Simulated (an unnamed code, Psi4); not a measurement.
Two rigid molecules brought together: C2H6Mg ··· CO (SMILES [CH3][Mg][CH3] and [C-]#[O+]). Monomers: optimised at B3LYP-D3(BJ) (def2-TZVP), held rigid. Orientation: lowest of the rigid-body minima from ten starts at GFN2-xTB (searched outside a hard wall at short contacts). R is the distance of the centres of mass, along which the second monomer moves. The shortest distances reach bonding range, where SAPT0 and rigid monomers are unreliable.

Levels: PBE/def2-TZVP, counterpoise-corrected (Psi4); PBE-D3(BJ)/def2-TZVP, counterpoise-corrected (Psi4); wB97X-D/def2-TZVP, counterpoise-corrected (Psi4); CCSD(T)/aug-cc-pVDZ = unnamed code with CCSD(T) on RHF/aug-cc-pVDZ, frozen core, counterpoise-corrected.

Interaction energies in kJ/mol; the last columns give the difference from CCSD(T):

```json
[
 {"R / Å": "2.32", "PBE/def2-TZVP": "51.61", "PBE-D3(BJ)/def2-TZVP": "44.28", "wB97X-D/def2-TZVP": "65.85", "CCSD(T)/aug-cc-pVDZ": "82.03", "PBE/def2-TZVP − CCSD(T)/aug-cc-pVDZ": "-30.43", "PBE-D3(BJ)/def2-TZVP − CCSD(T)/aug-cc-pVDZ": "-37.76", "wB97X-D/def2-TZVP − CCSD(T)/aug-cc-pVDZ": "-16.18"},
 {"R / Å": "2.50", "PBE/def2-TZVP": "22.08", "PBE-D3(BJ)/def2-TZVP": "15.14", "wB97X-D/def2-TZVP": "31.99", "CCSD(T)/aug-cc-pVDZ": "43.32", "PBE/def2-TZVP − CCSD(T)/aug-cc-pVDZ": "-21.23", "PBE-D3(BJ)/def2-TZVP − CCSD(T)/aug-cc-pVDZ": "-28.17", "wB97X-D/def2-TZVP − CCSD(T)/aug-cc-pVDZ": "-11.33"},
 {"R / Å": "2.72", "PBE/def2-TZVP": "5.56", "PBE-D3(BJ)/def2-TZVP": "-0.84", "wB97X-D/def2-TZVP": "10.68", "CCSD(T)/aug-cc-pVDZ": "18.49", "PBE/def2-TZVP − CCSD(T)/aug-cc-pVDZ": "-12.93", "PBE-D3(BJ)/def2-TZVP − CCSD(T)/aug-cc-pVDZ": "-19.33", "wB97X-D/def2-TZVP − CCSD(T)/aug-cc-pVDZ": "-7.81"},
 {"R / Å": "2.89", "PBE/def2-TZVP": "0.07", "PBE-D3(BJ)/def2-TZVP": "-6.11", "wB97X-D/def2-TZVP": "2.32", "CCSD(T)/aug-cc-pVDZ": "8.45", "PBE/def2-TZVP − CCSD(T)/aug-cc-pVDZ": "-8.39", "PBE-D3(BJ)/def2-TZVP − CCSD(T)/aug-cc-pVDZ": "-14.57", "wB97X-D/def2-TZVP − CCSD(T)/aug-cc-pVDZ": "-6.13"},
 {"R / Å": "3.21", "PBE/def2-TZVP": "-3.21", "PBE-D3(BJ)/def2-TZVP": "-8.91", "wB97X-D/def2-TZVP": "-4.09", "CCSD(T)/aug-cc-pVDZ": "-0.04", "PBE/def2-TZVP − CCSD(T)/aug-cc-pVDZ": "-3.18", "PBE-D3(BJ)/def2-TZVP − CCSD(T)/aug-cc-pVDZ": "-8.87", "wB97X-D/def2-TZVP − CCSD(T)/aug-cc-pVDZ": "-4.05"},
 {"R / Å": "3.48", "PBE/def2-TZVP": "-3.35", "PBE-D3(BJ)/def2-TZVP": "-8.17", "wB97X-D/def2-TZVP": "-5.14", "CCSD(T)/aug-cc-pVDZ": "-2.30", "PBE/def2-TZVP − CCSD(T)/aug-cc-pVDZ": "-1.05", "PBE-D3(BJ)/def2-TZVP − CCSD(T)/aug-cc-pVDZ": "-5.87", "wB97X-D/def2-TZVP − CCSD(T)/aug-cc-pVDZ": "-2.85"},
 {"R / Å": "3.99", "PBE/def2-TZVP": "-2.31", "PBE-D3(BJ)/def2-TZVP": "-5.54", "wB97X-D/def2-TZVP": "-3.80", "CCSD(T)/aug-cc-pVDZ": "-2.59", "PBE/def2-TZVP − CCSD(T)/aug-cc-pVDZ": "0.28", "PBE-D3(BJ)/def2-TZVP − CCSD(T)/aug-cc-pVDZ": "-2.96", "wB97X-D/def2-TZVP − CCSD(T)/aug-cc-pVDZ": "-1.22"},
 {"R / Å": "4.73", "PBE/def2-TZVP": "-1.04", "PBE-D3(BJ)/def2-TZVP": "-2.62", "wB97X-D/def2-TZVP": "-1.69", "CCSD(T)/aug-cc-pVDZ": "-1.41", "PBE/def2-TZVP − CCSD(T)/aug-cc-pVDZ": "0.36", "PBE-D3(BJ)/def2-TZVP − CCSD(T)/aug-cc-pVDZ": "-1.22", "wB97X-D/def2-TZVP − CCSD(T)/aug-cc-pVDZ": "-0.28"},
 {"R / Å": "5.66", "PBE/def2-TZVP": "-0.33", "PBE-D3(BJ)/def2-TZVP": "-0.94", "wB97X-D/def2-TZVP": "-0.58", "CCSD(T)/aug-cc-pVDZ": "-0.56", "PBE/def2-TZVP − CCSD(T)/aug-cc-pVDZ": "0.22", "PBE-D3(BJ)/def2-TZVP − CCSD(T)/aug-cc-pVDZ": "-0.38", "wB97X-D/def2-TZVP − CCSD(T)/aug-cc-pVDZ": "-0.02"},
 {"R / Å": "6.98", "PBE/def2-TZVP": "-0.07", "PBE-D3(BJ)/def2-TZVP": "-0.25", "wB97X-D/def2-TZVP": "-0.16", "CCSD(T)/aug-cc-pVDZ": "-0.17", "PBE/def2-TZVP − CCSD(T)/aug-cc-pVDZ": "0.10", "PBE-D3(BJ)/def2-TZVP − CCSD(T)/aug-cc-pVDZ": "-0.07", "wB97X-D/def2-TZVP − CCSD(T)/aug-cc-pVDZ": "0.01"}
]
```

PBE/def2-TZVP is furthest from CCSD(T)/aug-cc-pVDZ at 2.32 (-30.43 kJ/mol, below); its mean absolute difference over the points is 7.82 kJ/mol.

PBE-D3(BJ)/def2-TZVP is furthest from CCSD(T)/aug-cc-pVDZ at 2.32 (-37.76 kJ/mol, below); its mean absolute difference over the points is 11.92 kJ/mol.

wB97X-D/def2-TZVP is furthest from CCSD(T)/aug-cc-pVDZ at 2.32 (-16.18 kJ/mol, below); its mean absolute difference over the points is 4.99 kJ/mol.
